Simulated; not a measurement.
Kinetic energies: the exact non-interacting value of the Kohn-Sham orbitals and orbital-free approximations, as 100 (|E| - |E exact|)/|E exact|, negative where the magnitude is too small. Species: Hs2+ [Rn] 5f14 6d5 7s1; Rn3+ [Hg] 6p3; Ce4+ [Xe]; Eu2+ [Xe] 4f7; Am2+ [Rn] 5f7. All-electron calculation, non-relativistic Kohn-Sham, r2SCAN, spin-polarised, spherical densities, point nucleus; meta-GGA in the generalised Kohn-Sham scheme. Program: a radial shooting solver on a logarithmic mesh with Libxc functionals. Every spin shell is full or empty, so the densities are truly spherical. Functionals are evaluated on that one density, not self-consistently.

[
 {"functional": "exact (hartree)", "Hs2+": "37552.6", "Rn3+": "21864.4", "Ce4+": "8564.24", "Eu2+": "10423.3", "Am2+": "27695.0"},
 {"functional": "Thomas-Fermi", "Hs2+": "-4.17", "Rn3+": "-4.49", "Ce4+": "-5.12", "Eu2+": "-5.01", "Am2+": "-4.35"},
 {"functional": "von Weizsacker", "Hs2+": "-68.00", "Rn3+": "-65.43", "Ce4+": "-60.35", "Eu2+": "-61.48", "Am2+": "-66.58"},
 {"functional": "TF + vW", "Hs2+": "+27.83", "Rn3+": "+30.08", "Ce4+": "+34.53", "Eu2+": "+33.51", "Am2+": "+29.08"},
 {"functional": "TF + vW/9", "Hs2+": "-0.62", "Rn3+": "-0.65", "Ce4+": "-0.71", "Eu2+": "-0.73", "Am2+": "-0.63"},
 {"functional": "TF + vW/5", "Hs2+": "+2.23", "Rn3+": "+2.42", "Ce4+": "+2.81", "Eu2+": "+2.70", "Am2+": "+2.34"},
 {"functional": "LC94", "Hs2+": "+0.05", "Rn3+": "+0.04", "Ce4+": "+0.02", "Eu2+": "0.00", "Am2+": "+0.05"},
 {"functional": "APBEK", "Hs2+": "+0.06", "Rn3+": "+0.07", "Ce4+": "+0.07", "Eu2+": "+0.04", "Am2+": "+0.07"},
 {"functional": "revAPBEK", "Hs2+": "+0.18", "Rn3+": "+0.20", "Ce4+": "+0.23", "Eu2+": "+0.20", "Am2+": "+0.19"},
 {"functional": "Perdew 92", "Hs2+": "-0.61", "Rn3+": "-0.64", "Ce4+": "-0.70", "Eu2+": "-0.72", "Am2+": "-0.63"},
 {"functional": "Thakkar", "Hs2+": "-0.84", "Rn3+": "-0.78", "Ce4+": "-0.66", "Eu2+": "-0.72", "Am2+": "-0.80"},
 {"functional": "Pearson", "Hs2+": "-0.74", "Rn3+": "-0.80", "Ce4+": "-0.92", "Eu2+": "-0.92", "Am2+": "-0.77"},
 {"functional": "PG1", "Hs2+": "+11.07", "Rn3+": "+12.09", "Ce4+": "+14.19", "Eu2+": "+13.68", "Am2+": "+11.63"},
 {"functional": "Ernzerhof", "Hs2+": "-0.44", "Rn3+": "-0.45", "Ce4+": "-0.46", "Eu2+": "-0.48", "Am2+": "-0.44"}
]

Run times: 5 timed runs behind this took 0.29 to 0.49 s of wall time each (median 0.42 s), on one thread (processor not recorded).
